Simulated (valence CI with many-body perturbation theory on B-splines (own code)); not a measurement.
Results of a calculation; reference values are marked as such.
# Ladder of approximations for Pa XXI

Level of theory: configuration interaction combined with many-body perturbation theory (CI+MBPT): three valence electrons over a frozen Dirac-Fock core [Xe] 4f14, radial functions for each j: 9 s, 9 p, 10 d, 8 f, 5 g, 3 h, 1 i, with the one-electron correlation potential Σ1, the two-electron term Σ2, the three-electron term Σ3, Breit, model QED; selected CI, second order for the rest (own B-spline code, finite nucleus).

No measured levels were compared; by estimate terms of the open shell hold to 2 to 4 % of their energy, and close levels can change places. Only levels of the ground parity were solved; by the run's estimate the other parity begins above the list, which can be wrong where configurations are misplaced.

Each rung adds one term. CI alone is the Dirac-Coulomb CI over the frozen core; QED comes last and gives the full result, which names the levels. Energies are above (5d3/2^3) J=3/2 on the same rung, in cm⁻¹.

Levels are named by their leading jj configuration (3d3/2^4 stands for four electrons in 3d with j = 3/2), which in mixed levels can hold well under half, so a name can repeat and another be missing. Letters in brackets count levels of one name in rising energy.

| Level | CI alone | + Σ1 | + Σ2 | + Σ3 | + Breit | Full |
| --- | --- | --- | --- | --- | --- | --- |
| (5d3/2^2 5d5/2) J=5/2 [a] | 62377 | 63531 | 63810 | 63899 | 62673 | 62866 |
| (5d3/2^2 5d5/2) J=3/2 | 73106 | 74224 | 74146 | 74347 | 73194 | 73380 |
| (5d3/2^2 5d5/2) J=7/2 | 80247 | 81478 | 80837 | 80790 | 79438 | 79639 |
| (5d3/2^2 5d5/2) J=9/2 | 82723 | 83917 | 82548 | 82560 | 81213 | 81406 |
| (5d3/2^2 5d5/2) J=1/2 | 81867 | 83016 | 82748 | 82927 | 81728 | 81919 |
| (5d3/2^2 5d5/2) J=5/2 [b] | 117298 | 118626 | 117869 | 117672 | 116322 | 116538 |
| (5d3/2 5d5/2^2) J=7/2 [a] | 141392 | 143677 | 144069 | 144077 | 141645 | 142026 |
| (5d3/2 5d5/2^2) J=9/2 | 149336 | 151692 | 151402 | 151500 | 148939 | 149330 |
| (5d3/2 5d5/2^2) J=3/2 [a] | 155595 | 157907 | 158891 | 158783 | 156392 | 156778 |
| (5d3/2 5d5/2^2) J=1/2 | 160089 | 162422 | 163185 | 163368 | 160945 | 161334 |
| (5d3/2 5d5/2^2) J=5/2 [a] | 166308 | 168533 | 167670 | 167344 | 165028 | 165399 |
| (5d3/2 5d5/2^2) J=11/2 | 167454 | 169833 | 168047 | 168052 | 165435 | 165824 |
| (5d3/2 5d5/2^2) J=5/2 [b] | 177526 | 179927 | 179596 | 179287 | 176788 | 177184 |
| (5d3/2 5d5/2^2) J=7/2 [b] | 181489 | 183834 | 182350 | 182116 | 179633 | 180018 |
| (5d3/2 5d5/2^2) J=3/2 [b] | 207921 | 210443 | 211867 | 211560 | 209029 | 209442 |
| (5d5/2^3) J=9/2 | 226583 | 230080 | 230721 | 230654 | 226926 | 227509 |
| (5d5/2^3) J=3/2 | 250107 | 253481 | 253886 | 253542 | 250031 | 250597 |
| (5d5/2^3) J=5/2 | 266032 | 269477 | 271353 | 270854 | 267300 | 267874 |

(1) How does the ionisation energy move along the ladder, and which term matters most?

## Answers

(1) CI alone 486.27, + Σ1 488.48, + Σ2 489.57, + Σ3 489.58, + Breit 489.28, + QED 489.33 eV. The largest step is Σ1, 2.21 eV. NIST lists 488 ± 4 eV (theoretical).

The run behind this needed 84 s of wall time on one thread of AMD EPYC 7B13 (Zen 3). The host was shared with other jobs.
